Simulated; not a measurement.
`[SH][Zn][Cl]` + `SBCl` → `[Cl][Zn][Cl]` + `SBS`  (redistribution)

Program: an electronic-structure code. Geometries: PBE0-D4/def2-TZVP. ΔE: electronic, gas phase. CCSD(T)/CBS adds triple-zeta CCSD(T) − MP2 to the extrapolated MP2 energy (def2 sets, frozen cores). This one scheme is used for every species. DFT in def2-TZVPP. Scalar relativity is left out up to krypton. Each species was taken in one conformer, which may not be the lowest.

Is it downhill or uphill in electronic energy at CCSD(T)/CBS, and by how much? (An estimate is asked.)

The calculation gave: Downhill: ΔE = -0.28 eV.

What do these levels give: B97M-V, r2SCANh-D4, r2SCAN0, HF/def2-SVP, MP2/CBS(def2), CCSD/CBS(def2)? (Estimate.)

The program gave: B97M-V -0.27, r2SCANh-D4 -0.27, r2SCAN0 -0.28, HF/def2-SVP -0.34, MP2/CBS(def2) -0.26, CCSD/CBS(def2) -0.29 eV.

Largest T1 diagnostic among the species: 0.014.

From PBE to PBE0 (25 % exact exchange), in def2-TZVPP and without D4, ΔE moves by −0.04 eV. In def2-TZVPP, CCSD(T) changes the Hartree–Fock value by +0.09 eV (the triples alone add +0.01 eV) and MP2 by +0.11 eV.

Wall-clock times of runs on species here (3 to 6 atoms): CCSD(T)/def2-SVP single point (2 runs), 0.6 to 0.95 s each on 2 threads; PBE0-D4/def2-TZVP vibrational analysis (4 runs), 5.5 to 46 s each on 2 to 4 threads. The processor was Arm Neoverse V2 (where recorded). Some hosts were shared with other jobs. The program was a development build.
